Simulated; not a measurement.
Isolated molecules relaxed with PBE0-D4/def2-TZVP; ΔE leaves out vibrations. CCSD(T)/CBS adds triple-zeta CCSD(T) − MP2 to the extrapolated MP2 energy (def2 sets, frozen cores). This one scheme is used for every species. DFT in def2-TZVPP. B3LYP here is the variant with VWN-RPA as its local correlation; programs differ in this. Each species was taken in one conformer, which may not be the lowest.

`[SiH3]/N=C\S` + `C[O][Al]([OH])[OH]` → `C[O][Al]([OH])[O][SiH3]` + `N=CS`  (ligand exchange at the Si–N bond)

`[SiH3]/N=C\S`:

Cartesian coordinates in Å:
```
Si -0.303 -0.498 -1.215
N -0.402 0.864 -0.164
C -0.020 1.106 1.003
S 0.848 0.097 2.168
H 0.409 -0.067 -2.442
H 0.415 -1.684 -0.652
H -1.688 -0.910 -1.546
H -0.213 2.083 1.463
H 0.953 -0.991 1.385
```

`C[O][Al]([OH])[OH]`:

Cartesian coordinates in Å:
```
C 0.589 -1.553 0.769
O -0.251 -0.814 -0.073
Al -0.381 0.812 -0.464
O -1.557 1.340 -1.555
O 0.676 1.923 0.244
H 1.324 -0.925 1.285
H 1.132 -2.306 0.189
H -0.005 -2.075 1.526
H -2.171 0.740 -1.974
H 0.642 2.859 0.054
```

`C[O][Al]([OH])[O][SiH3]`:

Cartesian coordinates in Å:
```
C 1.242 2.130 0.478
O 1.662 0.809 0.289
Al 0.868 -0.634 -0.031
O 1.745 -2.064 -0.198
O -0.798 -0.678 -0.189
Si -2.339 -1.140 -0.408
H 1.549 2.483 1.468
H 1.705 2.781 -0.270
H 0.154 2.240 0.399
H 2.696 -2.086 -0.112
H -3.230 0.048 -0.337
H -2.507 -1.784 -1.738
H -2.747 -2.105 0.648
```

`N=CS`:

```xyz
6

N     0.822   -0.401    0.573
C     0.094    0.361   -0.119
S    -1.502   -0.078   -0.679
H     1.709    0.047    0.792
H     0.362    1.371   -0.450
H    -1.485   -1.300   -0.117
```

```json
{"level": "PBE-D4", "ΔE (kJ/mol)": "-55.1", "difference from CCSD(T)/CBS": "15.5"}
{"level": "r2SCAN-D4", "ΔE (kJ/mol)": "-65.3", "difference from CCSD(T)/CBS": "5.3"}
{"level": "B3LYP-D4", "ΔE (kJ/mol)": "-67.0", "difference from CCSD(T)/CBS": "3.6"}
{"level": "ωB97X-V", "ΔE (kJ/mol)": "-73.0", "difference from CCSD(T)/CBS": "-2.4"}
{"level": "ωB97M-V", "ΔE (kJ/mol)": "-71.5", "difference from CCSD(T)/CBS": "-0.9"}
{"level": "B2PLYP", "ΔE (kJ/mol)": "-70.8", "difference from CCSD(T)/CBS": "-0.2"}
{"level": "r2SCAN", "ΔE (kJ/mol)": "-65.5", "difference from CCSD(T)/CBS": "5.1"}
{"level": "PBE0", "ΔE (kJ/mol)": "-65.2", "difference from CCSD(T)/CBS": "5.4"}
{"level": "MP2/def2-TZVPP", "ΔE (kJ/mol)": "-69.1", "difference from CCSD(T)/CBS": "1.5"}
{"level": "SCS-MP2/def2-TZVPP", "ΔE (kJ/mol)": "-74.8", "difference from CCSD(T)/CBS": "-4.2"}
{"level": "CCSD/def2-TZVPP", "ΔE (kJ/mol)": "-77.3", "difference from CCSD(T)/CBS": "-6.7"}
{"level": "CCSD(T)/def2-TZVPP", "ΔE (kJ/mol)": "-72.8", "difference from CCSD(T)/CBS": "-2.2"}
{"level": "HF/def2-QZVPP", "ΔE (kJ/mol)": "-93.3", "difference from CCSD(T)/CBS": "-22.7"}
{"level": "MP2/def2-QZVPP", "ΔE (kJ/mol)": "-68.3", "difference from CCSD(T)/CBS": "2.3"}
{"level": "SCS-MP2/def2-QZVPP", "ΔE (kJ/mol)": "-74.0", "difference from CCSD(T)/CBS": "-3.4"}
{"level": "CCSD/CBS(def2)", "ΔE (kJ/mol)": "-75.1", "difference from CCSD(T)/CBS": "-4.5"}
{"level": "CCSD(T)/CBS", "ΔE (kJ/mol)": "-70.6", "difference from CCSD(T)/CBS": "0"}
```

Largest T1 diagnostic among the species: 0.015.

The D4 term adds +3.6 kJ/mol with B3LYP and +1.6 kJ/mol with PBE0; it sums over pairs of atoms, weighted by their polarisabilities, and B3LYP, whose exchange is more repulsive, gets the larger term. From PBE to PBE0 (25 % exact exchange), in def2-TZVPP and without D4, ΔE moves by −8.1 kJ/mol. In def2-TZVPP, CCSD(T) changes the Hartree–Fock value by +19.2 kJ/mol (the triples alone add +4.5 kJ/mol) and MP2 changes it by +22.9 kJ/mol.

CCSD(T)/CBS has its own doubt, a few kJ/mol and more with outer-core shells, so smaller differences from it don't rank the levels.

Wall-clock times of runs on species here (6 to 13 atoms): PBE-D4/def2-TZVPP single point (4 runs), 1.2 to 3 s each on 2 to 4 threads, plus one NVIDIA H100 GPU for one of the runs; r2SCAN-D4/def2-TZVPP single point (4 runs), 2.1 to 5.5 s each on 2 to 4 threads, plus one NVIDIA H100 GPU for one of the runs; wB97X-V/def2-TZVPP single point (4 runs), 3.3 to 8.5 s each on 2 to 4 threads, plus one NVIDIA H100 GPU for one of the runs; wB97M-V/def2-TZVPP single point (4 runs), 4.2 to 12 s each on 2 to 4 threads, plus one NVIDIA H100 GPU for one of the runs; PBE0-D4/def2-TZVP relaxation (4 runs), 12 to 32 s each on 2 to 4 threads, plus one NVIDIA H100 GPU for one of the runs; PBE0-D4/def2-TZVP vibrational analysis (3 runs), 93 s to 1.9 min each on 2 to 4 threads, plus one NVIDIA H100 GPU for one of the runs. They ran on various AMD EPYC and Arm Neoverse processors. The hosts and some GPUs were shared with other jobs. The program was a development build.
